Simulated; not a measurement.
Reactions of AlBH$_{8}$OSi$_{2}$, SMILES `[AlH2][O]B[SiH2][SiH3]`.

Computed with an electronic-structure code on PBE0-D4/def2-TZVP structures; ΔE is electronic, products minus reactants. CBS: MP2 limit from def2 TZ/QZ plus the TZ coupled-cluster correction, frozen cores. This one scheme is used for every species, atoms too. DFT in def2-TZVPP. B3LYP here is the variant with VWN-RPA as its local correlation; programs differ in this. Open shells (•) are unrestricted, without spin–orbit coupling. Spin–orbit coupling would lower the free atoms: a little for Al, B, O, Si. Each species was taken in one conformer, which may not be the lowest.

```json
{"reaction": "`[AlH2][O]B[SiH2][SiH3]` + HCl → `[SiH3][SiH2]BCl` + `[OH][AlH2]`", "ωB97M-V (kcal/mol)": "10.4", "B3LYP-D4 (kcal/mol)": "11.6", "HF/CBS(def2) (kcal/mol)": "12.8"}
{"reaction": "`[AlH2][O]B[SiH2][SiH3]` + NH₃ → `NB[SiH2][SiH3]` + `[OH][AlH2]`", "ωB97M-V (kcal/mol)": "-2.1", "B3LYP-D4 (kcal/mol)": "-0.9", "HF/CBS(def2) (kcal/mol)": "1.4"}
{"reaction": "`[AlH2][O]B[SiH2][SiH3]` → `[BH2][Al]([SiH3])[O][SiH3]`", "ωB97M-V (kcal/mol)": "12.5", "B3LYP-D4 (kcal/mol)": "12.8", "HF/CBS(def2) (kcal/mol)": "5.8"}
{"reaction": "`[AlH2][O]B[SiH2][SiH3]` + BH₃ → `BB[O][AlH2]` + `[SiH3][SiH3]`", "ωB97M-V (kcal/mol)": "0.6", "B3LYP-D4 (kcal/mol)": "0.8", "HF/CBS(def2) (kcal/mol)": "-1.0"}
{"reaction": "`[AlH2][O]B[SiH2][SiH3]` + CH₃OH → `COB[SiH2][SiH3]` + `[OH][AlH2]`", "ωB97M-V (kcal/mol)": "-2.3", "B3LYP-D4 (kcal/mol)": "-1.6", "HF/CBS(def2) (kcal/mol)": "0.3"}
{"reaction": "`[AlH2][O]B[SiH2][SiH3]` + H₂ → `B[SiH2][SiH3]` + `[OH][AlH2]`", "ωB97M-V (kcal/mol)": "29.4", "B3LYP-D4 (kcal/mol)": "30.8", "HF/CBS(def2) (kcal/mol)": "26.4"}
{"reaction": "`[AlH2][O]B[SiH2][SiH3]` → `O[BH][Al]([SiH3])[SiH3]`", "ωB97M-V (kcal/mol)": "36.5", "B3LYP-D4 (kcal/mol)": "36.5", "HF/CBS(def2) (kcal/mol)": "39.9"}
{"reaction": "`[AlH2][O]B[SiH2][SiH3]` → Al• + B• + 8 H• + O• + 2 Si•", "ωB97M-V (kcal/mol)": "989.2", "B3LYP-D4 (kcal/mol)": "988.7", "HF/CBS(def2) (kcal/mol)": "761.2"}
{"reaction": "`[AlH2][O]B[SiH2][SiH3]` + H–F → `FB[SiH2][SiH3]` + `[OH][AlH2]`", "ωB97M-V (kcal/mol)": "0.4", "B3LYP-D4 (kcal/mol)": "1.4", "HF/CBS(def2) (kcal/mol)": "-0.7"}
{"reaction": "`[AlH2][O]B[SiH2][SiH3]` + H₂S → `[SiH3][SiH2]BS` + `[OH][AlH2]`", "ωB97M-V (kcal/mol)": "8.1", "B3LYP-D4 (kcal/mol)": "9.0", "HF/CBS(def2) (kcal/mol)": "13.3"}
```

(1) Give the CCSD(T)/CBS values in the same order. (Estimate.)

Largest T1 diagnostic: 0.018, for Al•.

Answers

(1) Computed: 10.0, -1.6, 10.6, 1.3, -2.4, 29.0, 35.0, 988.3, 1.9, 7.2 kcal/mol.

Wall-clock times of runs on species here (2 to 14 atoms): PBE0-D4/def2-TZVPP single point (19 runs), 0.05 to 6.5 s each; B97M-V/def2-TZVPP single point (14 runs), 0.15 to 17 s each; B3LYP-D4/def2-TZVPP single point (19 runs), 0.1 to 8.6 s each; PBE0-D4/def2-TZVP relaxation (19 runs), 0.15 s to 3.1 min each; PBE0-D4/def2-TZVP vibrational analysis (14 runs), 0.15 s to 4.3 min each; CCSD(T)/def2-TZVPP single point (19 runs), 0.1 s to 16 min each. They ran on 2 to 4 threads of various AMD EPYC, Arm Neoverse and Intel Xeon processors (where recorded). Some hosts were shared with other jobs. The program was a development build.
